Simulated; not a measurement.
Values are calculated unless marked as measured or tabulated.
The gadolinium ion Gd3+, configuration [Kr] 4d10 4f7 5s1.75 5p6 6s0.25 (fractional occupations, a model configuration). Level of theory: Dirac Kohn-Sham, AM05, spin-unpolarised, spherical densities, point nucleus; open shells fill j = l - 1/2 first (a radial shooting solver on a logarithmic mesh with Libxc functionals).

Spin-orbit splittings of the eigenvalues, e(l+1/2) - e(l-1/2), with zeta = 2 splitting/(2l+1) and mean radii in bohr:

2p: occ. 6; splitting (eV) 694.9; zeta (eV) 463.3; <r> j=l-1/2 0.07749; <r> j=l+1/2 0.08433
3p: occ. 6; splitting (eV) 142.5; zeta (eV) 95.01; <r> j=l-1/2 0.2338; <r> j=l+1/2 0.2468
3d: occ. 10; splitting (eV) 31.08; zeta (eV) 12.43; <r> j=l-1/2 0.2188; <r> j=l+1/2 0.2229
4p: occ. 6; splitting (eV) 31.82; zeta (eV) 21.22; <r> j=l-1/2 0.5651; <r> j=l+1/2 0.5948
4d: occ. 10; splitting (eV) 5.752; zeta (eV) 2.301; <r> j=l-1/2 0.6305; <r> j=l+1/2 0.6410
4f: occ. 7; splitting (eV) 0.7657; zeta (eV) 0.2188; <r> j=l-1/2 0.8420; <r> j=l+1/2 0.8526
5p: occ. 6; splitting (eV) 4.624; zeta (eV) 3.083; <r> j=l-1/2 1.462; <r> j=l+1/2 1.545

The calculation behind this took 0.24 s (wall time) on one thread of Arm Neoverse N1. The host was shared, so the time is rough.
